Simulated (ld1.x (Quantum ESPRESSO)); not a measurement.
**PBE TM dataset for vanadium, scalar-relativistic all-electron reference.**

V (Z = 23), norm-conserving Troullier–Martins (Kleinman–Bylander form), made with ld1.x (Quantum ESPRESSO) 7.5 (PBE, scalar-relativistic). Core [Ne] 3s2, reference 3p6 3d3 4s1.5 4p0 (charge +0.5). Waves: 4s (bound): rc 2.05 bohr; 3d (bound): rc 1.85 bohr; 3p (bound): rc 1.55 bohr. Local part: the p channel. Core correction: a·sin(br)/r model core inside 1.30 bohr.

All-electron outer shells of the reference configuration (PBE, scalar-relativistic, ld1.x):

```json
{"shell": "3s", "level (eV)": "-73.85", "outermost node (bohr)": "0.38", "outermost maximum (bohr)": "0.82"}
{"shell": "3p", "level (eV)": "-47.66", "outermost node (bohr)": "0.35", "outermost maximum (bohr)": "0.84"}
{"shell": "3d", "level (eV)": "-8.73", "outermost node (bohr)": "–", "outermost maximum (bohr)": "0.90"}
{"shell": "4s", "level (eV)": "-7.70", "outermost node (bohr)": "1.17", "outermost maximum (bohr)": "2.69"}
{"shell": "4p", "level (eV)": "-4.02", "outermost node (bohr)": "1.29", "outermost maximum (bohr)": "3.37"}
```

Task: Does the generator finish with these settings?

Result: Yes, a potential is produced.

Task: Estimate the cutoffs (Ry, on a coarse ladder) from which the occupation-weighted sum of valence levels, in a spherical-Bessel basis at the reference potential, stays within 10 and 1 mRy of its value at 400 Ry.

Result: 70 Ry and 90 Ry.

Task: Does the potential have ghost states?

Result: Ghost state, extra bound levels that the all-electron valence spectrum of the same l lacks: s at -58.5 eV. A true bound ghost makes a file unfit for plane-wave use.

Task: Which valence shell sets the plane-wave cutoff?

Result: 3d: its level needs 70 Ry to come within 1 mRy, against 50 Ry for 3p.

Task: Tests: 3p6 3d3 4s2 4p0; 3p6 3d3 4s1 4p0; 3p6 3d3 4s0 4p0; 3p6 3d1 4s0 4p0; 3p6 3d3 4s0 4p2; 3p6 3d2 4s0 4p0; 3p6 3d2 4s2 4p1. Which has the largest error in its energy relative to the reference configuration, and how large is it?

Result: 3p6 3d1 4s0 4p0, with +355 meV (all-electron minus pseudo) on +93.71 eV.

Cost: the run behind this took 1.1 s of wall time on one thread (processor not recorded).
